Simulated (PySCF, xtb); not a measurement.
B(H)(NHMe)(OMe) (C2H8BNO), SMILES CNBOC. One conformer was computed; it need not be the lowest.

Harmonic wavenumbers (cm⁻¹) from GFN2-xTB (xtb 6.7.1) at its own minimum, in rising order: 124, 141, 167, 183, 309, 326, 549, 590, 797, 924, 981, 1092, 1111, 1115, 1128, 1155, 1211, 1273, 1409, 1414, 1456, 1485, 1486, 1489, 1503, 2637, 2910, 2921, 2924, 2947, 2982, 3041, 3446.

Q: What does PBE-D3(BJ)/def2-SVP (PySCF) give at its own minimum? (The exact figures need the calculation; the answer reports its results.)

A: 116, 156, 171, 186, 301, 323, 551, 602, 851, 937, 975, 1106, 1109, 1122, 1132, 1150, 1233, 1285, 1394, 1412, 1415, 1422, 1426, 1437, 1531, 2547, 2909, 2935, 2975, 2993, 3046, 3071, 3513. Paired by order, the mean absolute difference is 25 cm⁻¹ and the zero-point energies are 67.5 and 67.7 kcal/mol.
